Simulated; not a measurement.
Species: Es IV. Configuration: [Rn] 5f10.

Calculated with a radial shooting solver on a logarithmic mesh with Libxc functionals: scalar-relativistic Kohn-Sham, PW91, spin-polarised, spherical densities, point nucleus; open shells are filled with parallel spins first (spin-orbit coupling, left out, can overturn this in heavy ions).

Energy parts (eV):
part                       energy
total                  -920614.47
kinetic                1124753.72
electron-nucleus      -2366581.11
Hartree                 335965.92
exchange-correlation    -14753.01

Orbitals (lengths in bohr, moments of r in powers of bohr; r(max) is where P^2 peaks; r(90%) holds 90 % of the orbital's charge):
\begin{tabular}{lrrrrrr}
orbital & occ. & eigenvalue (eV) & <r> & r(90%) & r(max) & <r^4> \\ \hline
1s down & 1 & -139415.6 & 0.01216 & 0.0227 & 0.007034 & 1.300e-07 \\
1s up & 1 & -139415.6 & 0.01216 & 0.0227 & 0.007034 & 1.300e-07 \\
2s up & 1 & -26851.77 & 0.05104 & 0.0801 & 0.04287 & 0.00001715 \\
2s down & 1 & -26851.75 & 0.05104 & 0.0801 & 0.04287 & 0.00001715 \\
2p up & 3 & -21633.61 & 0.04873 & 0.0799 & 0.03756 & 0.00001707 \\
2p down & 3 & -21633.59 & 0.04873 & 0.0799 & 0.03756 & 0.00001707 \\
3s up & 1 & -6956.833 & 0.1320 & 0.194 & 0.1221 & 0.0006040 \\
3s down & 1 & -6956.273 & 0.1320 & 0.194 & 0.1221 & 0.0006039 \\
3p up & 3 & -5534.612 & 0.1382 & 0.207 & 0.1269 & 0.0007703 \\
3p down & 3 & -5534.015 & 0.1382 & 0.207 & 0.1269 & 0.0007702 \\
3d up & 5 & -4449.479 & 0.1262 & 0.195 & 0.1042 & 0.0006015 \\
3d down & 5 & -4449.005 & 0.1262 & 0.195 & 0.1042 & 0.0006014 \\
4s up & 1 & -1867.765 & 0.2837 & 0.405 & 0.2709 & 0.01176 \\
4s down & 1 & -1867.404 & 0.2837 & 0.405 & 0.2709 & 0.01176 \\
4p up & 3 & -1405.290 & 0.3093 & 0.446 & 0.2936 & 0.01710 \\
4p down & 3 & -1404.991 & 0.3093 & 0.446 & 0.2936 & 0.01709 \\
4d up & 5 & -992.0548 & 0.3197 & 0.472 & 0.2960 & 0.02104 \\
4d down & 5 & -991.7194 & 0.3197 & 0.471 & 0.2961 & 0.02102 \\
4f up & 7 & -571.5545 & 0.3101 & 0.476 & 0.2535 & 0.02165 \\
4f down & 7 & -571.0188 & 0.3100 & 0.476 & 0.2536 & 0.02160 \\
5s up & 1 & -451.1437 & 0.5773 & 0.813 & 0.5526 & 0.1935 \\
5s down & 1 & -449.4541 & 0.5766 & 0.812 & 0.5521 & 0.1925 \\
5p up & 3 & -303.6778 & 0.6550 & 0.930 & 0.6190 & 0.3290 \\
5p down & 3 & -301.5177 & 0.6540 & 0.928 & 0.6182 & 0.3273 \\
5d up & 5 & -162.9987 & 0.7568 & 1.10 & 0.6907 & 0.6334 \\
5d down & 5 & -160.5033 & 0.7559 & 1.10 & 0.6895 & 0.6324 \\
6s up & 1 & -88.2030 & 1.257 & 1.78 & 1.155 & 4.448 \\
6s down & 1 & -86.0696 & 1.264 & 1.80 & 1.158 & 4.569 \\
6p up & 3 & -53.0147 & 1.566 & 2.25 & 1.396 & 11.17 \\
6p down & 3 & -51.5081 & 1.582 & 2.28 & 1.405 & 11.70 \\
5f up & 7 & -34.9991 & 1.084 & 1.72 & 0.8413 & 4.011 \\
5f down & 3 & -32.6084 & 1.101 & 1.75 & 0.8409 & 4.445 \\
\end{tabular}

The highest occupied level is 5f down at -32.608 eV. Summed over all electrons, <r^2> = 48.64 bohr^2, which gives a Langevin (diamagnetic) susceptibility term of -38.5 x 10^-6 cm^3/mol. The density falls to 0.001 e/bohr^3 at r = 3.34 bohr.

Run time: the calculation behind this took 0.39 s of wall time on one thread (processor not recorded).
